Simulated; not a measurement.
Results of a calculation; reference values are marked as such.
All-electron atom: Cr2+ in [Ar] 3d4. Code: a radial shooting solver on a logarithmic mesh with Libxc functionals. Model: scalar-relativistic Kohn-Sham, exchange-only r2SCAN, spin-polarised, spherical densities, finite nucleus; open shells are filled with parallel spins first; meta-GGA in the generalised Kohn-Sham scheme; Fermi nuclear charge, rms radius 3.6452 fm.

X-ray form factor f0, the Fourier transform of the density (f0(0) = 22):

| sin(theta)/lambda (1/angstrom) | f0 (electrons) |
|---|---|
| 0.05 | 21.700 |
| 0.1 | 20.855 |
| 0.15 | 19.602 |
| 0.2 | 18.110 |
| 0.25 | 16.535 |
| 0.3 | 14.992 |
| 0.4 | 12.275 |
| 0.5 | 10.216 |
| 0.6 | 8.775 |
| 0.8 | 7.118 |
| 1 | 6.168 |
| 1.25 | 5.174 |
| 1.5 | 4.226 |
| 2 | 2.727 |

The calculation behind this needed 0.15 s of wall time on one thread (processor not recorded).
